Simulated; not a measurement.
All-electron atom: Db in [Rn] 5f14 6d5 (not the ground configuration). All-electron calculation, scalar-relativistic Kohn-Sham, SCAN, spin-polarised, spherical densities, finite nucleus; open shells are filled with parallel spins first (spin-orbit coupling, left out, can overturn this in heavy ions); meta-GGA in the generalised Kohn-Sham scheme; Fermi nuclear charge, rms radius 5.96 fm (estimated from 0.836 A^(1/3) + 0.57 fm). Program: a radial shooting solver on a logarithmic mesh with Libxc functionals.

X-ray form factor f0, the Fourier transform of the density (f0(0) = 105):

sin(theta)/lambda (1/angstrom),f0 (electrons)
0.05,103.532
0.1,99.853
0.15,95.160
0.2,90.162
0.25,85.174
0.3,80.351
0.4,71.546
0.5,64.066
0.6,57.832
0.8,48.244
1,41.321
1.25,34.966
1.5,29.996
2,22.157

The run behind this needed 0.3 s (wall time) on one thread (processor not recorded).
